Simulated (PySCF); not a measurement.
trans-Ru(CN)2(CO)4 (N#[C][Ru]([C]#N)(<-[C-]#[O+])(<-[C-]#[O+])(<-[C-]#[O+])<-[C-]#[O+], C$_{6}$N$_{2}$O$_{4}$Ru): shieldings with and without spin–orbit coupling

Geometry:
```
atom   x (Å)   y (Å)   z (Å)
 Ru1   0.002  -0.004   0.002
  C2  -0.019  -0.023   2.057
  N3  -0.033  -0.034   3.219
  C4   0.022   0.013  -2.052
  N5   0.031   0.024  -3.215
  C6   1.962  -0.001   0.021
  O7   3.091   0.002   0.031
  C8  -1.957  -0.005  -0.020
  O9  -3.086  -0.006  -0.035
 C10   0.001   1.956   0.019
 O11   0.000   3.085   0.028
 C12   0.006  -1.964  -0.013
 O13   0.011  -3.093  -0.021
```

Calculated values (PySCF integrals, density fitting): GIAO shieldings, PBE0/pcSseg-1 (x2c-TZVPall-2c with s functions decontracted on Ru), no solvent, Gaussian nuclear model, PBE0-D3(BJ)/def2-SVP geometry.

Equivalent atoms are averaged.

Isotropic shieldings, SFX2C-1e:
| atoms | σ (ppm) |
| --- | --- |
| Ru1 | -25 |
| O7/O9/O11/O13 | -93.0 |
| N3/N5 | -121.1 |
| C2/C4 | 67.6 |
| C6/C8/C10/C12 | -23.1 |

(1) Give the shieldings of the two-component calculation and the changes.

(2) How much does spin–orbit coupling lower the total energy, and what happens to the HOMO–LUMO gap?

Answers

(1) 
```
        atoms  place against the nearest atom past Zn  spin change  σ, full (ppm)
          Ru1                                  itself         +544            519
O7/O9/O11/O13                            2 bonds away         +1.5          -91.5
        N3/N5                            2 bonds away         +0.8         -120.3
        C2/C4                                  bonded        +15.3           82.8
C6/C8/C10/C12                                  bonded        +12.8          -10.3
```

Spin change: spin–orbit X2C less spin-free X2C; at a heavy nucleus it also holds the spin-dependent field terms, which shield all compounds of the element alike (a few ppm at F already). Among H and C the largest spin change is at C2/C4 (bonded): shielded by 15.3 ppm, so its chemical shift falls against a spin-free estimate.

(2) With screened-nuclear spin–orbit coupling the energy falls by 9.7 eV, nearly all of it in the cores of the heavy atoms; the gap goes from 5.84 to 5.81 eV.

Time and hardware: of two timed runs behind this (inputs of 13 atoms), the shorter needed 3.4 min of wall time and the longer 14 min, on one thread of Arm Neoverse V1. The hosts were shared with other jobs.
